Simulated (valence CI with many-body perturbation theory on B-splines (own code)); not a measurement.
**Th¹⁷⁺: E2, M1 decay**

Calculated by valence CI with perturbative core correlation (CI+MBPT): five valence electrons over a frozen Dirac-Fock core [Xe] 4f14, a basis of 7 s, 7 p, 8 d, 6 f, 4 g, 1 h functions for each j, with the one-electron correlation potential Σ1 (screened to all orders), the two-electron term Σ2, the three-electron term Σ3, Breit, model QED; selected single and double excitations, second order for the rest, scaled by the run's own slope (own B-spline code, finite nucleus).

No measured spectrum was set against this ion. As an estimate, terms of the open shell hold to 2 to 4 % of their energy, and close levels can change places. Among the levels kept, up to 780 cm⁻¹ of a level comes from second order outside the variational space, and about a tenth of that is noise between levels of different J, which matters for small intervals. Excitations out of the core, of the other parity, are not computed and may begin above about 70.2 eV (a cautious bound); beyond it only levels of the ground parity were kept, without lifetimes.

Lines 51 to 100 of 120 in falling wavelength, among levels below 70.23 eV, chosen from the decays that carry over 1 % of a level's rate. Wavelengths and rates use the calculated energies, so an error of 3000 cm⁻¹ moves a line at 152.6 nm by 4.6 % and its rate by three times that or more. Electric multipoles are in the length gauge, E1 and E2 with the static RPA response of the core. S is in atomic units (e²a₀⁴ for E2 and M2, e²a₀⁶ for E3), for M1 in squared Bohr magnetons. Weak lines are less certain than strong ones. Lines between different terms over intervals too small for the method are left out, as are lines whose strength nearly cancels.

Levels are named by their leading jj configuration (3d3/2^4 stands for four electrons in 3d with j = 3/2), which in mixed levels can hold well under half, so a name can repeat and another be missing. Letters in brackets count levels of one name in rising energy.

| λ vac (nm) | Upper | Lower | Type | A (s⁻¹) | S (a.u.) |
| --- | --- | --- | --- | --- | --- |
| 152.6 | (5d3/2 5d5/2^4) J=5/2 [a] | (5d3/2^2 5d5/2^3) J=7/2 [a] | M1 | 3.28e+03 | 2.59e+00 |
| 151.9 | (5d3/2^3 5d5/2^2) J=7/2 [a] | (5d3/2^4 5d5/2) J=5/2 | M1 | 2.09e+03 | 2.17e+00 |
| 151.2 | (5d3/2^2 5d5/2^3) J=13/2 | (5d3/2^3 5d5/2^2) J=11/2 | M1 | 7.62e+02 | 1.37e+00 |
| 151.1 | (5d3/2^2 5d5/2^3) J=5/2 [a] | (5d3/2^3 5d5/2^2) J=5/2 [a] | M1 | 9.20e+03 | 7.06e+00 |
| 149.2 | (5d3/2^2 5d5/2^3) J=5/2 [d] | (5d3/2^2 5d5/2^3) J=3/2 [a] | M1 | 1.73e+02 | 1.28e-01 |
| 149.1 | (5d3/2^2 5d5/2^3) J=3/2 [c] | (5d3/2^2 5d5/2^3) J=1/2 [a] | M1 | 9.26e+01 | 4.55e-02 |
| 147.4 | (5d3/2^3 5d5/2^2) J=3/2 [a] | (5d3/2^4 5d5/2) J=5/2 | M1 | 5.69e+03 | 2.70e+00 |
| 145.2 | (5d3/2^2 5d5/2^3) J=3/2 [a] | (5d3/2^3 5d5/2^2) J=3/2 [a] | M1 | 4.87e+03 | 2.21e+00 |
| 141.3 | (5d3/2^2 5d5/2^3) J=5/2 [b] | (5d3/2^3 5d5/2^2) J=3/2 [a] | M1 | 8.11e+02 | 5.09e-01 |
| 139.1 | (5d3/2 5d5/2^4) J=11/2 | (5d3/2^2 5d5/2^3) J=13/2 | M1 | 1.42e+03 | 1.71e+00 |
| 139.1 | (5d3/2^2 5d5/2^3) J=7/2 [b] | (5d3/2^3 5d5/2^2) J=5/2 [b] | M1 | 9.57e+01 | 7.64e-02 |
| 137.4 | (5d3/2^2 5d5/2^3) J=5/2 [b] | (5d3/2^3 5d5/2^2) J=7/2 [a] | M1 | 1.67e+03 | 9.64e-01 |
| 136.9 | (5d3/2^2 5d5/2^3) J=9/2 [b] | (5d3/2^3 5d5/2^2) J=9/2 | M1 | 4.39e+03 | 4.17e+00 |
| 136.0 | (5d3/2^2 5d5/2^3) J=3/2 [b] | (5d3/2^3 5d5/2^2) J=1/2 | M1 | 5.96e+02 | 2.22e-01 |
| 135.6 | (5d3/2^2 5d5/2^3) J=5/2 [c] | (5d3/2^3 5d5/2^2) J=5/2 [b] | M1 | 1.13e+02 | 6.27e-02 |
| 134.9 | (5d3/2 5d5/2^4) J=7/2 [a] | (5d3/2^2 5d5/2^3) J=9/2 [a] | M1 | 4.34e+03 | 3.16e+00 |
| 132.5 | (5d3/2^2 5d5/2^3) J=7/2 [b] | (5d3/2^3 5d5/2^2) J=9/2 | M1 | 1.14e+03 | 7.88e-01 |
| 131.5 | (5d3/2^3 5d5/2^2) J=9/2 | (5d3/2^4 5d5/2) J=5/2 | E2 | 2.45e+00 | 8.61e-02 |
| 131.2 | (5d3/2^2 5d5/2^3) J=7/2 [c] | (5d3/2^3 5d5/2^2) J=7/2 [b] | M1 | 1.69e+03 | 1.13e+00 |
| 130.1 | (5d3/2 5d5/2^4) J=5/2 [a] | (5d3/2^2 5d5/2^3) J=5/2 [a] | M1 | 1.19e+04 | 5.83e+00 |
| 129.8 | (5d3/2^2 5d5/2^3) J=3/2 [b] | (5d3/2^3 5d5/2^2) J=5/2 [b] | M1 | 1.01e+03 | 3.27e-01 |
| 129.0 | (5d3/2^2 5d5/2^3) J=7/2 [a] | (5d3/2^3 5d5/2^2) J=5/2 [a] | M1 | 1.14e+03 | 7.24e-01 |
| 127.0 | (5d3/2^2 5d5/2^3) J=9/2 [b] | (5d3/2^3 5d5/2^2) J=11/2 | M1 | 1.46e+03 | 1.11e+00 |
| 126.3 | (5d3/2 5d5/2^4) J=11/2 | (5d3/2^2 5d5/2^3) J=9/2 [a] | M1 | 1.88e+03 | 1.68e+00 |
| 125.6 | (5d3/2^3 5d5/2^2) J=5/2 [b] | (5d3/2^4 5d5/2) J=5/2 | M1 | 6.35e+01 | 2.80e-02 |
| 125.6 | (5d3/2^3 5d5/2^2) J=5/2 [b] | (5d3/2^4 5d5/2) J=5/2 | E2 | 1.57e+01 | 2.63e-01 |
| 125.2 | (5d3/2 5d5/2^4) J=7/2 [a] | (5d3/2^2 5d5/2^3) J=7/2 [a] | M1 | 3.82e+03 | 2.22e+00 |
| 124.4 | (5d3/2^2 5d5/2^3) J=1/2 [b] | (5d3/2^3 5d5/2^2) J=1/2 | M1 | 2.30e+03 | 3.29e-01 |
| 122.4 | (5d3/2 5d5/2^4) J=11/2 | (5d3/2^2 5d5/2^3) J=11/2 | M1 | 6.37e+03 | 5.19e+00 |
| 120.4 | (5d3/2^3 5d5/2^2) J=1/2 | (5d3/2^4 5d5/2) J=5/2 | E2 | 6.10e+00 | 2.75e-02 |
| 120.1 | (5d3/2^2 5d5/2^3) J=9/2 [b] | (5d3/2^3 5d5/2^2) J=7/2 [a] | M1 | 1.39e+03 | 8.91e-01 |
| 117.5 | (5d3/2^2 5d5/2^3) J=7/2 [c] | (5d3/2^3 5d5/2^2) J=5/2 [b] | M1 | 8.81e+02 | 4.23e-01 |
| 117.0 | (5d3/2^2 5d5/2^3) J=5/2 [c] | (5d3/2^3 5d5/2^2) J=3/2 [a] | M1 | 1.21e+03 | 4.30e-01 |
| 116.7 | (5d3/2^2 5d5/2^3) J=7/2 [b] | (5d3/2^3 5d5/2^2) J=7/2 [a] | M1 | 7.36e+01 | 3.47e-02 |
| 114.5 | (5d3/2^2 5d5/2^3) J=3/2 [c] | (5d3/2^2 5d5/2^3) J=5/2 [a] | M1 | 1.05e+02 | 2.33e-02 |
| 114.3 | (5d3/2^2 5d5/2^3) J=5/2 [c] | (5d3/2^3 5d5/2^2) J=7/2 [a] | M1 | 3.14e+03 | 1.04e+00 |
| 113.0 | (5d3/2^3 5d5/2^2) J=7/2 [b] | (5d3/2^4 5d5/2) J=5/2 | M1 | 1.46e+02 | 6.23e-02 |
| 112.8 | (5d3/2^2 5d5/2^3) J=7/2 [c] | (5d3/2^3 5d5/2^2) J=9/2 | M1 | 1.81e+03 | 7.69e-01 |
| 112.7 | (5d3/2^2 5d5/2^3) J=9/2 [c] | (5d3/2^3 5d5/2^2) J=7/2 [b] | M1 | 1.78e+03 | 9.43e-01 |
| 112.7 | (5d3/2^2 5d5/2^3) J=3/2 [b] | (5d3/2^3 5d5/2^2) J=3/2 [a] | M1 | 1.17e+03 | 2.49e-01 |
| 111.5 | (5d3/2^2 5d5/2^3) J=3/2 [c] | (5d3/2^3 5d5/2^2) J=3/2 [b] | M1 | 9.53e+02 | 1.96e-01 |
| 110.2 | (5d3/2^2 5d5/2^3) J=3/2 [a] | (5d3/2^3 5d5/2^2) J=5/2 [a] | M1 | 3.77e+03 | 7.47e-01 |
| 109.6 | (5d3/2 5d5/2^4) J=7/2 [a] | (5d3/2^2 5d5/2^3) J=5/2 [a] | M1 | 5.11e+02 | 2.00e-01 |
| 109.2 | (5d3/2^2 5d5/2^3) J=5/2 [d] | (5d3/2^2 5d5/2^3) J=5/2 [a] | M1 | 1.67e+03 | 4.82e-01 |
| 106.4 | (5d3/2^2 5d5/2^3) J=5/2 [d] | (5d3/2^3 5d5/2^2) J=3/2 [b] | M1 | 1.57e+03 | 4.20e-01 |
| 104.6 | (5d3/2^2 5d5/2^3) J=1/2 [b] | (5d3/2^3 5d5/2^2) J=3/2 [a] | M1 | 4.01e+03 | 3.40e-01 |
| 94.73 | (5d3/2^2 5d5/2^3) J=7/2 [b] | (5d3/2^3 5d5/2^2) J=5/2 [a] | M1 | 3.04e+01 | 7.67e-03 |
| 93.60 | (5d3/2^2 5d5/2^3) J=9/2 [c] | (5d3/2^3 5d5/2^2) J=11/2 | M1 | 5.11e+02 | 1.55e-01 |
| 93.13 | (5d3/2^2 5d5/2^3) J=5/2 [c] | (5d3/2^3 5d5/2^2) J=5/2 [a] | M1 | 9.27e+01 | 1.67e-02 |
| 91.42 | (5d3/2 5d5/2^4) J=5/2 [a] | (5d3/2^3 5d5/2^2) J=5/2 [b] | M1 | 9.59e+02 | 1.63e-01 |

The calculation behind this took 24 min of wall time on one thread of Intel Xeon at 2.3 GHz. The host was shared, so the time is rough.
